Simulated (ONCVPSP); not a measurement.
actinium (Ac): one change to an ONCV potential, before and after

Ac, optimised norm-conserving Vanderbilt (ONCV), made with ONCVPSP 4.0.1 (PBE, scalar-relativistic). Core [Xe] 4f14 5d10, reference 6s2 6p6 (charge +3). Waves: 6s: rc 2.40 bohr, ncon 3, nbas 7, qcut 4.2 1/bohr, 2 projectors, debl 2.4 Ha; 6p: rc 3.30 bohr, ncon 5, nbas 9, qcut 3.6 1/bohr, 2 projectors, debl 3.6 Ha; d scattering state at 0.11 Ha: rc 3.50 bohr, ncon 4, nbas 7, qcut 3.1 1/bohr, 2 projectors, debl 3.1 Ha; f scattering state at 0.22 Ha: rc 3.35 bohr, ncon 4, nbas 9, qcut 3.2 1/bohr, 2 projectors, debl 3.5 Ha. Local part: polynomial inside 2.05 bohr (lpopt 4, dvloc0 1 Ha). Core correction: none.

In the s channel the program set the typed energies aside and used -2.285, 0.050 Ha. In the p channel the program set the typed energies aside and used -1.516, 0.050 Ha. In the d channel the program set the typed energies aside and used -0.769, 2.331 Ha. In the f channel the program set the typed energies aside and used -0.770, 0.050 Ha.

Change: s: qcut 2.7; p: qcut 2.3; d: qcut 2; f: qcut 2.1.

Cutoffs: the cutoffs (Ha) at which the residual kinetic energy of the hardest occupied pseudo-wave falls to 1 and 0.1 mHa per electron; they do not see the model core or the augmentation charge, which bear on the density cutoff. Errors are all-electron minus pseudo energies relative to the spin-unpolarised reference configuration.

**Question.** How do hardness, ghosts and transferability respond?

**Answer.** The potential gets harder (6.8 Ha and 8.6 Ha → 11 Ha and 30 Ha); a bound ghost appears in d, which as a rule spoils a file; of the 3 tests that both files solve, the error grows in 2 and shrinks in 1 by more than 15 % and 0.3 meV (median size 12.6 → 18.3 meV); the range in which the d phases agree narrows (upper end 2.9 → -0.6).

| quantity | base | changed |
| --- | --- | --- |
| cutoff, loose | 6.8 Ha | 11 Ha |
| cutoff, tight | 8.6 Ha | 30 Ha |
| loose cutoff by channel | s 6.8 Ha, p 4.0 Ha | s 9.8 Ha, p 11 Ha |
| bound ghosts | none | d |
| GHOST(+) flags under 300 eV | s at 99.0 eV | d at 64.1 eV, d at 121.6 eV |
| tests with a reliable result | 3 of 4 | 3 of 4 |
| error for 6s2 6p6 6d1 7s1, meV [ΔE -28.33 eV] | +18 | -90 |
| error for 6s2 6p6 6d1, meV [ΔE -17.08 eV] | +5.7 | -18 |
| error for 6s2 6p6 7s2 7p1, meV [ΔE -33.17 eV] | +13 | -2.7 |
| s: phases at 2.44 bohr within 0.05 rad from the reference energy up to (Ha; the scan ends near 5) | 3.1 | 2.3 |
| p: phases at 3.35 bohr within 0.05 rad from the reference energy up to (Ha; the scan ends near 5) | 1.7 | 1.9 |
| d: phases at 3.56 bohr within 0.05 rad from the reference energy up to (Ha; the scan ends near 5) | 2.9 | -0.6 |
| f: phases at 3.41 bohr within 0.05 rad from the reference energy up to (Ha; the scan ends near 5) | 1.4 | 1.0 |

Base: The cutoffs count occupied waves only; projector 2 of the f channel, the hardest unoccupied one, needs 35 Ha at the loose tolerance. Changed file: The cutoffs count occupied waves only; projector 1 of the f channel, the hardest unoccupied one, needs 35 Ha at the loose tolerance. A true bound ghost makes a file unfit for plane-wave use even where its test errors are small: the radial tests pick states by their node count and pass the ghost by.

Of two timed runs behind this, the shorter needed 5 s of wall time and the longer 5.1 s, on one thread (processor not recorded).
